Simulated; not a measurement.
All-electron atom: Rg I in [Rn] 5f14 6d10 7s1 (a chosen configuration; the ground configuration is not known).

Calculated with a radial shooting solver on a logarithmic mesh with Libxc functionals: non-relativistic Kohn-Sham, PBE, spin-polarised, spherical densities, point nucleus; open shells are filled with parallel spins first (spin-orbit coupling, left out, can overturn this in heavy ions); relativity is left out, which matters for an element this heavy.

Energy parts (eV):
total: -1090675.16
kinetic: 1090494.56
electron-nucleus: -2585986.17
Hartree: 420931.00
exchange-correlation: -16114.56

Orbitals (lengths in bohr, moments of r in powers of bohr; r(90%) holds 90 % of the orbital's charge):
orbital  occ.  eigenvalue (eV)       <r^4>      <r^2>  r(90%)      <r>
1s up       1        -148347.8   1.537e-07  0.0002472  0.0242  0.01361
1s down     1        -148347.8   1.537e-07  0.0002472  0.0242  0.01361
2s up       1        -26730.26  0.00002333   0.003744  0.0865  0.05656
2s down     1        -26730.26  0.00002333   0.003744  0.0865  0.05656
2p up       3        -26021.35  0.00001431   0.002735  0.0766  0.04759
2p down     3        -26021.35  0.00001431   0.002735  0.0766  0.04759
3s up       1        -7173.838   0.0007081    0.02193   0.202   0.1388
3s down     1        -7173.836   0.0007081    0.02193   0.202   0.1388
3p up       3        -6812.331   0.0006028    0.01982   0.194   0.1311
3p down     3        -6812.329   0.0006028    0.01982   0.194   0.1311
3d up       5        -6136.390   0.0003701    0.01475   0.173   0.1127
3d down     5        -6136.390   0.0003701    0.01475   0.173   0.1127
4s up       1        -2006.754     0.01197    0.09240   0.406   0.2868
4s down     1        -2006.750     0.01197    0.09240   0.406   0.2868
4p up       3        -1828.899     0.01184    0.09104   0.406   0.2837
4p down     3        -1828.896     0.01184    0.09104   0.406   0.2837
4d up       5        -1494.474     0.01120    0.08649   0.403   0.2749
4d down     5        -1494.471     0.01120    0.08649   0.403   0.2749
4f up       7        -1023.190    0.009049    0.07375   0.383   0.2534
4f down     7        -1023.188    0.009049    0.07375   0.383   0.2534
5s up       1        -480.6186      0.1711     0.3521   0.787   0.5619
5s down     1        -480.6137      0.1711     0.3521   0.787   0.5619
5p up       3        -403.1074      0.1925     0.3707   0.812   0.5754
5p down     3        -403.1018      0.1925     0.3707   0.812   0.5754
5d up       5        -262.3376      0.2544     0.4179   0.873   0.6080
5d down     5        -262.3306      0.2544     0.4179   0.873   0.6080
5f up       7         -82.9418      0.5278     0.5654    1.05   0.6984
5f down     7         -82.9329      0.5277     0.5654    1.05   0.6984
6s up       1         -71.4841       3.564      1.583    1.68    1.192
6s down     1         -71.4810       3.554      1.582    1.68    1.192
6p up       3         -46.4745       5.319      1.900    1.86    1.301
6p down     3         -46.4571       5.278      1.895    1.86    1.300
6d up       5          -8.6642       26.20      3.753    2.74    1.787
6d down     5          -8.4882       24.58      3.661    2.70    1.768
7s up       1          -4.0090       399.4      15.41    5.51    3.661
7s down     0          -3.3560       385.6      15.17    5.45    3.634

The highest occupied level is 7s up at -4.009 eV. Spin moment in Bohr magnetons: 1. The electron density at the nucleus is 9.933e+05 e/bohr^3. The density falls to 0.001 e/bohr^3 at r = 4.55 bohr.

Timing: the calculation behind this needed 0.54 s of wall time on one thread (processor not recorded).
